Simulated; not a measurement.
Reactions of CH₄BrClO₂Si (`CO[Si](O)(Cl)Br`).

Computed with an electronic-structure code on PBE0-D4/def2-TZVP structures; ΔE is electronic, products minus reactants. CCSD(T)/CBS is the MP2 limit (def2-TZVPP, def2-QZVPP) plus CCSD(T) − MP2 in def2-TZVPP, frozen cores. This one scheme is used for every species, atoms too. Open shells (•) are unrestricted, without spin–orbit coupling. Spin–orbit coupling would lower the free atoms: a little for C, Cl, O, Si; clearly for Br. Bonds to Br are less sure, by a few kJ/mol each and by 10 to 20 or more in all where they break to atoms, as the def2 sets lack core-valence functions. Scalar relativity is left out up to krypton. Each species was taken in one conformer, which may not be the lowest.

(1) Order these by ΔE at CCSD(T)/CBS, lowest first. (Best estimate.)
A. `CO[Si](O)(Cl)Br` + SiH₄ → `O[Si]([SiH3])(Cl)Br` + CH₃OH
B. `CO[Si](O)(Cl)Br` → Br• + C• + Cl• + 4 H• + 2 O• + Si•
C. `CO[Si](O)(Cl)Br` + H₂ → `CO[SiH](O)Cl` + HBr
D. `CO[Si](O)(Cl)Br` + CH₄ → `CO[Si](C)(O)Cl` + HBr
E. `CO[Si](O)(Cl)Br` → `O[SiH](Cl)Br` + `C=O`
F. `CO[Si](O)(Cl)Br` → `ClBr` + `CO[Si]O`
G. `CO[Si](O)(Cl)Br` → `C[O]`• + `O[Si](Cl)Br`•
H. `CO[Si](O)(Cl)Br` + CH₄ → `C[Si](O)(Cl)Br` + CH₃OH

Largest T1 diagnostic: 0.019, for `C[O]`•.

## Answers

(1) C (+77.9 kJ/mol), D (+90.3 kJ/mol), H (+104.6 kJ/mol), A (+115.4 kJ/mol), E (+221.4 kJ/mol), F (+475.7 kJ/mol), G (+529.3 kJ/mol), B (+3832.5 kJ/mol).

Wall-clock times of runs on species here (2 to 13 atoms): PBE0-D4/def2-TZVPP single point (16 runs), 0.05 to 13 s each on 2 to 4 threads, plus one NVIDIA H100 GPU for 2 of the runs; PBE0-D4/def2-TZVP relaxation (16 runs), 0.15 s to 1.7 min each on 2 to 4 threads, plus one NVIDIA H100 GPU for 3 of the runs. They ran on various AMD EPYC and Arm Neoverse processors (where recorded). Some hosts and some GPUs were shared with other jobs. The program was a development build.
